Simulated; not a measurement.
Ta, configuration [Xe] 4f14 5d3 6s1 6p1 (not the ground configuration). All-electron calculation, Dirac Kohn-Sham, LDA (Slater exchange, Perdew-Wang correlation), spin-unpolarised, spherical densities, finite nucleus; open shells fill j = l - 1/2 first; Fermi nuclear charge, rms radius 5.3507 fm. Program: a radial shooting solver on a logarithmic mesh with Libxc functionals.

Unscreened Slater integrals over Kohn-Sham orbitals (hartree). Large and small components are both included. Empty in this configuration: 5d5/2.

integral,value
"F0(6p1/2,6p1/2)",0.20644
"F0(6p1/2,5d3/2)",0.25450
"G1(6p1/2,5d3/2)",0.062543
"F0(6p1/2,6s1/2)",0.23385
"G1(6p1/2,6s1/2)",0.14280
"F0(6p1/2,4f7/2)",0.27656
"G4(6p1/2,4f7/2)",0.0051152
"F0(6p1/2,5d5/2)",0.25262
"G3(6p1/2,5d5/2)",0.046813
"F0(5d3/2,5d3/2)",0.42567
"F2(5d3/2,5d3/2)",0.21093
"F0(5d3/2,6s1/2)",0.32183
"G2(5d3/2,6s1/2)",0.098340
"F0(5d3/2,4f7/2)",0.56740
"F2(5d3/2,4f7/2)",0.12211
"G3(5d3/2,4f7/2)",0.041872
"G5(5d3/2,4f7/2)",0.032015
"F0(5d3/2,5d5/2)",0.41605
"F2(5d3/2,5d5/2)",0.20547
"G2(5d3/2,5d5/2)",0.20527
"G4(5d3/2,5d5/2)",0.13214
"F0(6s1/2,6s1/2)",0.27889
"F0(6s1/2,4f7/2)",0.36785
"G3(6s1/2,4f7/2)",0.010449
"F0(6s1/2,5d5/2)",0.31800
"G2(6s1/2,5d5/2)",0.10388
"F0(4f7/2,4f7/2)",1.4384
"F2(4f7/2,4f7/2)",0.68703
"F4(4f7/2,4f7/2)",0.43174
"F6(4f7/2,4f7/2)",0.31081
"F0(4f7/2,5d5/2)",0.54565
"F2(4f7/2,5d5/2)",0.11246
"F4(4f7/2,5d5/2)",0.051349
"G1(4f7/2,5d5/2)",0.045168
"G3(4f7/2,5d5/2)",0.037494
"G5(4f7/2,5d5/2)",0.028744
"F0(5d5/2,5d5/2)",0.40702
"F2(5d5/2,5d5/2)",0.20073
"F4(5d5/2,5d5/2)",0.12905

Cost: the run behind this took 0.27 s of wall time on one thread (processor not recorded).
